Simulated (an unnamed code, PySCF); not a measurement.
Gas-phase reaction R1 → P1, each structure at its B3LYP-D3(BJ)/def2-TZVP stationary point, reached from a drawn start; harmonic modes at that level show minima.
R1, F4H4 (SMILES F.F.F.F) (charge 0, multiplicity 1):
```xyz
8

F     -3.725    -0.777     0.000
H     -2.987    -0.202     0.000
F     -1.540     0.719     0.000
H     -0.736     0.224     0.000
F      0.687    -0.588     0.000
H      1.503    -0.118     0.000
F      3.006     0.620     0.000
H      3.791     0.123     0.000
```
P1, F4H4 (SMILES F.F.F.F) (charge 0, multiplicity 1):
```json
[
 {"atom": "F", "x (Å)": "1.7599", "y (Å)": "-0.0241", "z (Å)": "0.0000"},
 {"atom": "H", "x (Å)": "1.2194", "y (Å)": "0.7712", "z (Å)": "0.0000"},
 {"atom": "F", "x (Å)": "0.0241", "y (Å)": "1.7599", "z (Å)": "0.0000"},
 {"atom": "H", "x (Å)": "-0.7712", "y (Å)": "1.2194", "z (Å)": "0.0000"},
 {"atom": "F", "x (Å)": "-1.7599", "y (Å)": "0.0241", "z (Å)": "0.0000"},
 {"atom": "H", "x (Å)": "-1.2194", "y (Å)": "-0.7712", "z (Å)": "0.0000"},
 {"atom": "F", "x (Å)": "-0.0241", "y (Å)": "-1.7599", "z (Å)": "0.0000"},
 {"atom": "H", "x (Å)": "0.7712", "y (Å)": "-1.2194", "z (Å)": "0.0000"}
]
```

P less R. No zero-point or thermal terms. One arrangement of each flexible species, with no search for the lowest. No counterpoise correction.

Cores are frozen in the correlated methods.

The values were computed with the unnamed code (Gaussian basis) for Hartree–Fock, density functionals and correlated methods; PySCF for the D3/D4 terms. Each number belongs to the level named beside it.

Question: One of these levels gives -9.64 kcal/mol for the reaction energy. Which one is it?
A. CCSD/aug-cc-pVTZ
B. HF/aug-cc-pVQZ
C. revPBE-D4/def2-TZVPPD
D. PBE/def2-TZVPPD

Answer: A, CCSD/aug-cc-pVTZ. The others give -4.42 (HF/aug-cc-pVQZ), -13.02 (PBE/def2-TZVPPD), -10.90 (revPBE-D4/def2-TZVPPD)

The unnamed code is a first-principles code.
